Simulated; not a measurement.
Species: W@Si12, charge 0, multiplicity 1, gas phase. Level: B3LYP-D3(BJ)/def2-TZVP // r2SCAN-D4/def2-SVP. B3LYP has the VWN-RPA correlation part, as in Gaussian. The multiplicity was assumed; other spin states weren't computed. def2 core potentials replace the inner electrons of W. The geometry has D6h symmetry (within 0.05 Å) and had no frequency check at the DFT level, so a distortion to lower symmetry isn't ruled out. 1 Ha = 27.2114 eV.

| state (all at the geometry of the parent) | total energy (Ha) |
|---|---|
| parent, N electrons | -3541.50436 |
| N − 1 electrons | -3541.22711 |
| N + 1 electrons | -3541.59427 |

**Question.** Work out the vertical ionisation energy, the vertical electron affinity, and from them the chemical potential μ = −(IE + EA)/2, the hardness η = IE − EA and the electrophilicity μ²/(2η).

**Answer.** IE = E(N − 1) − E(N) = 0.27725 Ha = 7.54 eV. EA = E(N) − E(N + 1) = 0.08991 Ha = 2.45 eV. Both are measured against an electron at rest far away. Fundamental gap IE − EA = 5.09 eV. The basis has no diffuse functions, which puts the anion too high, so the affinity is too small and the gap too large. μ = −(7.54 + 2.45)/2 = -5.00 eV. η = 5.09 eV. μ²/(2η) = 2.46 eV.
